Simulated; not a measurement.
Breaking the Be1–Cl3 bond in BeClF (SMILES [F][Be][Cl]) (multiplicity 1 held, fragments rigid). Energies count from the point at 1.810 Å.
Geometry at that point (charge 0, multiplicity 1):
```tsv
atom	x (Å)	y (Å)	z (Å)
Be	0.0000	0.0000	-0.6130
F	0.0000	0.0000	-1.9883
Cl	0.0000	0.0000	1.1969
```

Restricted levels (R-, RO-) in cc, def2 and unpolarised 6-31G sets keep to the state of the molecule at rest. Active spaces are followed from a long bond inwards. Curves can end on different states.

Correlated levels freeze the cores.

The values were computed with Gaussian orbitals.

R-PBE/aug-cc-pV(T+d)Z gives 5.781 eV for the energy at R = 5.792 Å.

**Question.** How do the other levels lie against it? Give each less PBE: R-r2SCAN/aug-cc-pV(T+d)Z, R-B3LYP/aug-cc-pV(T+d)Z, R-wB97X-V/aug-cc-pV(T+d)Z, R-MP2/aug-cc-pV(T+d)Z, R-CCSD(T)/aug-cc-pV(T+d)Z, SC-NEVPT2 on CASSCF(6,4)/aug-cc-pV(T+d)Z, FIC-MRCISD+Q on CASSCF(6,4)/aug-cc-pV(T+d)Z.

**Answer.** R-r2SCAN/aug-cc-pV(T+d)Z 0.414; R-B3LYP/aug-cc-pV(T+d)Z 0.408; R-wB97X-V/aug-cc-pV(T+d)Z 1.593; R-MP2/aug-cc-pV(T+d)Z 0.701; R-CCSD(T)/aug-cc-pV(T+d)Z -2.805; SC-NEVPT2 on CASSCF(6,4)/aug-cc-pV(T+d)Z -0.267; FIC-MRCISD+Q on CASSCF(6,4)/aug-cc-pV(T+d)Z -0.362 eV. 4 of 7 lie above PBE; the widest gap is to R-CCSD(T)/aug-cc-pV(T+d)Z. That low value is a failure of restricted coupled cluster at so long a bond (T1 = 0.16, and the perturbative triples overshoot), not the bond's true energy.

Doubts at one or more of the structures used: a restricted determinant that unrestricted orbitals would lower (R-PBE/aug-cc-pV(T+d)Z, R-r2SCAN/aug-cc-pV(T+d)Z, R-B3LYP/aug-cc-pV(T+d)Z, R-wB97X-V/aug-cc-pV(T+d)Z, R-MP2/aug-cc-pV(T+d)Z, R-CCSD(T)/aug-cc-pV(T+d)Z); other coupled-cluster roots lie near (R-CCSD(T)/aug-cc-pV(T+d)Z); T1 above 0.05 (R-CCSD(T)/aug-cc-pV(T+d)Z); active orbitals that take no part (SC-NEVPT2 on CASSCF(6,4)/aug-cc-pV(T+d)Z, FIC-MRCISD+Q on CASSCF(6,4)/aug-cc-pV(T+d)Z).
